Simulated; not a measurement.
The gradient vanishes at this geometry of trisilylamine.

```xyz
13

Si     0.2971     1.6649     0.4630
N      0.0169     0.0213    -0.0851
Si    -1.6171    -0.5111    -0.4421
Si     1.3230    -1.1501    -0.0360
H     -0.6714     2.5730    -0.2232
H      0.1112     1.8158     1.9426
H      1.7016     2.0502     0.1280
H     -2.3841     0.6395    -1.0088
H     -1.5533    -1.6325    -1.4280
H     -2.3399    -1.0002     0.7762
H      1.4403    -1.8228     1.2982
H      1.0651    -2.2014    -1.0664
H      2.6108    -0.4466    -0.3185
```
Charge 0, spin multiplicity 1.

Q: Minimum or saddle, according to PBE/def2-TZVP, unrestricted as run?

A: First-order saddle, 95i cm⁻¹. Vibrational wavenumbers (cm⁻¹): 95i, 36, 38, 164, 197, 198, 477, 627, 658, 659, 675, 675, 709, 892, 892, 901, 908, 908, 926, 935, 935, 959, 960, 975, 2140, 2141, 2149, 2162, 2162, 2168, 2172, 2178, 2178. The lowest imaginary mode moves mainly H9, H8, H13, H12, H5. Stepping along it and relaxing lowers the energy by 0.73 kcal/mol: the bonds are kept (that point against this one: another conformation, H–Si–N–Si torsions 0/60/61° against 34/35°), and the point group is then C3h (minimum). At this point <S²> = 0.00.
